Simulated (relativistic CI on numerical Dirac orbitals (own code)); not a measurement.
These numbers are calculated, not measured: Dirac-Coulomb-Breit CI, orbitals from a KLI potential per configuration, model QED (radiative potential, 1s self-energy scaled to tabulated hydrogen-like ionisation energies up to Z = 110 and extrapolated), unscaled Slater integrals (own radial code, finite nucleus).

The strongest absorption lines from the ground level of an ion, among the configurations computed and to levels below about 4370 eV (vacuum wavelength in nm, gf): 0.48800 (0.12), 0.68320 (0.063), 0.72060 (0.6), 0.74282 (0.89), 0.84217 (0.69), 2.1420 (2.9), 2.7075 (0.66), 3.2778 (0.0044).

Task: Which ion is it?
A. Sg⁶⁰⁺
B. Rg⁶³⁺
C. Rg⁶⁷⁺
D. Rg⁶⁵⁺

Result: D. Rg⁶⁵⁺ has 46 electrons and the ground level 4s²4p⁶4d¹⁰ ¹S0; the strongest line goes to 4s²4p⁶4d⁹4f ¹P°1. The pattern of lines fixes the number of electrons, and along that sequence the line energies rise steadily with the charge (about as its square where n changes within one kind of shell, about linearly where n is kept but much faster in heavy ions where fine structure, which grows about as Z⁴, sets the gap, and irregularly where shells cross), which fixes Z. Configurations outside the model, such as inner-shell arrays, can give stronger lines. At this charge energies of transitions that change n are usually good to better than 1 %, and those within a shell (Δn = 0) to a few per cent.

LS names give the leading component of a level, which can be under half, so a name can repeat, a term be missing and a line seem to break the LS rules.

Timing: the run behind this took 3.2 s of wall time on one thread of Arm Neoverse N1. The host was shared, so the time is rough.
